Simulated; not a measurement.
Values are calculated unless marked as measured or tabulated.
Tl, configuration [Hg] 6p1. Level of theory: non-relativistic Kohn-Sham, PBE, spin-polarised, spherical densities, point nucleus; open shells are filled with parallel spins first (spin-orbit coupling, left out, can overturn this in heavy ions); relativity is left out, which matters for an element this heavy (a radial shooting solver on a logarithmic mesh with Libxc functionals).

Normalised radial functions P(r) = r R(r), r in bohr:

```
   r/bohr * 5d up (the largest magnitude, 0.955, reaches the edge; | marks zero)
 0.003524                             *
 0.004853                             *
  0.00663                             *
  0.00913                             *
  0.01247                             *
  0.01718                             *
  0.02365                             |*
  0.03232                             | *
   0.0445                             |   *
   0.0608                             |     *
  0.08372                             |        *
   0.1144                             |        *
   0.1575                             |    *
   0.2152                         *   |
   0.2963                *            |
   0.4049                  *          |
   0.5575                             | *
   0.7617                             |                 *
    1.049                             |                          *
    1.433                             |                       *
    1.973                             |              *
    2.696                             |      *
    3.713                             | *
    5.072                             *
    6.985                             *
    9.543                             *
    13.14                             *
```

5d up: eigenvalue -18.231 eV, 2 radial nodes at r = 0.189, 0.537 bohr, <r> = 1.36 bohr, 90 % of the charge inside 2.08 bohr.

Run time: the calculation behind this took 0.38 s of wall time on one thread (processor not recorded).
